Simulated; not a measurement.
Reaction (ligand exchange at the Si–S bond): `F[SiH2]S[SiH2]Cl` + `C[SiH2]N` → `C[SiH2]N[SiH2]F` + `S[SiH2]Cl`

Gas-phase electronic energies from the program, PBE0-D4/def2-TZVP geometries. CCSD(T)/CBS is the MP2 limit (def2-TZVPP, def2-QZVPP) plus CCSD(T) − MP2 in def2-TZVPP, frozen cores. DFT in def2-TZVPP. Each species was taken in one conformer, which may not be the lowest.

`F[SiH2]S[SiH2]Cl`:

Cartesian coordinates in Å:
```
F -0.386 2.376 0.703
Si 0.348 1.518 -0.426
S 1.411 -0.104 0.438
Si -0.208 -1.482 0.540
Cl -0.494 -2.451 -1.244
H -0.696 1.021 -1.347
H 1.342 2.389 -1.086
H -1.467 -0.777 0.865
H 0.150 -2.490 1.558
```

`C[SiH2]N`:

Cartesian coordinates in Å:
```
C -0.830 -0.826 0.766
Si 0.327 0.554 0.255
N 0.826 0.562 -1.391
H -1.084 -0.739 1.827
H -0.370 -1.805 0.609
H -1.760 -0.793 0.194
H 1.562 0.461 1.082
H -0.353 1.854 0.508
H 1.493 -0.111 -1.730
H 0.189 0.841 -2.120
```

`C[SiH2]N[SiH2]F`:

Z-matrix (Å, degrees):
```
C
Si 1 1.864
H 1 1.093 2 110.6
H 1 1.092 2 110.8 3 120.2
H 1 1.093 2 111.1 3 -119.6
N 2 1.738 1 112.9 3 -179.7
H 2 1.489 1 109.0 3 58.6
H 2 1.486 1 110.6 3 -61.7
Si 6 1.704 2 128.1 1 105.5
H 6 1.011 2 115.9 1 -66.1
F 9 1.604 6 112.6 2 -84.8
H 9 1.481 6 109.4 2 157.8
H 9 1.478 6 109.2 2 32.9
```

`S[SiH2]Cl`:

```xyz
6

S    -1.153   -0.078    1.254
Si    0.217   -0.295   -0.350
Cl    2.089    0.425    0.094
H    -1.229    1.260    1.140
H    -0.243    0.438   -1.549
H     0.319   -1.750   -0.589
```

| species | PBE0-D4 energy (Eh) |
| --- | --- |
| `F[SiH2]S[SiH2]Cl` | -1539.26559 |
| `C[SiH2]N` | -386.41028 |
| `C[SiH2]N[SiH2]F` | -776.28602 |
| `S[SiH2]Cl` | -1149.39281 |

(1) Work out ΔE.

Largest T1 diagnostic among the species: 0.011.

Answers

(1) ΔE = (-776.28602) + (-1149.39281) − (-1539.26559) − (-386.41028) = -0.00296 Eh = -7.8 kJ/mol. CCSD(T)/CBS gives -14.3 kJ/mol.

In def2-TZVPP, CCSD(T) changes the Hartree–Fock value by +6.9 kJ/mol (the triples alone add +2.1 kJ/mol) and MP2 changes it by +10.9 kJ/mol.

Wall times of runs on species here (6 to 13 atoms): PBE0-D4/def2-TZVPP single point (4 runs), 1.9 to 7 s each on 2 to 4 threads; MP2/def2-QZVPP single point (4 runs), 3.7 to 31 s each on 2 to 4 threads, plus one NVIDIA H100 GPU for one of the runs; CCSD(T)/def2-TZVPP single point (4 runs), 2.9 s to 4.8 min each on 2 to 4 threads, plus one NVIDIA H100 GPU for one of the runs; PBE0-D4/def2-TZVP vibrational analysis (2 runs), 44 to 96 s each on 2 threads. They ran on AMD EPYC 7R13 or Arm Neoverse V1 (where recorded). Some hosts and some GPUs were shared, and the program was a development build.
